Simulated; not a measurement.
Isomers of C12H24Br3CrO3 (quartet), relaxed with PBE-D4/def2-SVP; total energies from the program at PBE0-D4/def2-TZVP.

```
isomer                      description  energy (Eh)
     A  fac-CrBr3(THF)3 (C₁₂H₂₄Br₃CrO₃)  -9462.91701
     B  mer-CrBr3(THF)3 (C₁₂H₂₄Br₃CrO₃)  -9462.92274
```

Single mean-field runs in def2-TZVP are fitted with def2-universal-jkfit.

**Question.** Work out the relative energies (1 Eh = 2625.5 kJ/mol) and the Boltzmann populations at 500 K from electronic energies alone (R = 8.314 J/mol/K).

**Answer.** ΔE: A 15.0, B 0.0 kJ/mol. RT = 4.16 kJ/mol. Factors exp(−ΔE/RT): A 0.0272, B 1; sum 1.027. Populations: A 2.6 %, B 97.4 %. Zero-point energy, vibrational entropy and symmetry numbers are left out and can shift these; an error of 4 kJ/mol changes a ratio by a factor of 2.6. Over the other density-functional and correlated levels in def2 sets, the gap between B and A ranges from 0 to 23 kJ/mol.

Of two timed runs behind this (PBE0-D4/def2-TZVP single point; inputs of 43 atoms), the shorter took 13 s of wall time and the longer 17 s, on one NVIDIA H100 GPU, with 2 threads of AMD EPYC 7R13. The hosts and some GPUs were shared, and the program was a development build.
